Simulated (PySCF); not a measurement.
Input for PySCF:
```python
from pyscf import gto, scf

mol = gto.M(
    atom='''
Cl   -0.00000000   -0.00000000   -1.69095804
I     0.00000000    0.00000000    0.54238277
''',
    basis='sto-3g',
    charge=1,
    spin=3,
    verbose=4,
)

mf = scf.UHF(mol)
mf.kernel()
```

Estimate the number of basis functions that HF/STO-3G run with PySCF returns for this input.

36

Estimate the Mulliken (on the basis functions themselves) charges in atom order that HF/STO-3G returns for this input.

Cl1 -0.02, I2 1.02

What nuclear repulsion energy does HF/STO-3G give?

213.4867 Eh

The charges belong to the quartet set by `spin=3`, an excited state of ICl⁺, whose ground state is a doublet. The number of basis functions and the nuclear repulsion don't depend on the electronic state.
